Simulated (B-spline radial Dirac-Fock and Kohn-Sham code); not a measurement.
# Form factor and incoherent scattering function of Fm¹⁰⁺

System: Fm¹⁰⁺, 1s2 2s2 2p6 3s2 3p6 3d10 4s2 4p6 4d10 4f14 5s2 5p6 5d10 5f4 6s2 6p6.

Model: relativistic Hartree-Fock (Dirac-Fock) wave functions, averaged over the configuration. Program: a radial atomic solver. f₀ is the Fourier transform of the spherical electron density, S the Waller-Hartree incoherent function, and s = sin θ/λ. The electron scattering factor follows from the Mott-Bethe formula f_e = 0.023934 Å⁻¹·(Z − f₀)/s².

```csv
s (Å⁻¹),f₀,S,f_e (Å)
0,90.000,0.000,–
0.05,89.438,0.528,101.119
0.1,87.807,1.990,29.183
0.15,85.264,4.091,15.675
0.2,82.035,6.506,10.749
0.25,78.375,9.003,8.281
0.3,74.525,11.470,6.775
0.35,70.687,13.872,5.727
0.4,67.002,16.190,4.936
0.45,63.556,18.400,4.307
0.5,60.383,20.478,3.793
0.6,54.826,24.235,3.003
0.7,50.140,27.617,2.435
0.8,46.095,30.802,2.016
0.9,42.540,33.827,1.698
1,39.388,36.672,1.451
1.1,36.583,39.326,1.254
1.2,34.074,41.785,1.096
1.4,29.752,46.086,0.858
1.6,26.110,49.612,0.691
1.8,23.000,52.587,0.569
2,20.388,55.235,0.476
2.5,15.906,61.056,0.322
3,13.464,65.971,0.230
3.5,11.792,69.896,0.172
4,10.267,72.890,0.134
5,7.587,77.040,0.088
6,5.886,79.882,0.063
```

f₀ starts at the number of electrons, 90, and has fallen to half at s ≈ 0.83 Å⁻¹. The sum of ⟨r²⟩ over the electrons is 30.78 bohr². For an ion f_e diverges as s goes to zero, because of the net charge.

Values without a named source are computed, but for edge energies of neutral atoms, which are taken from tables.
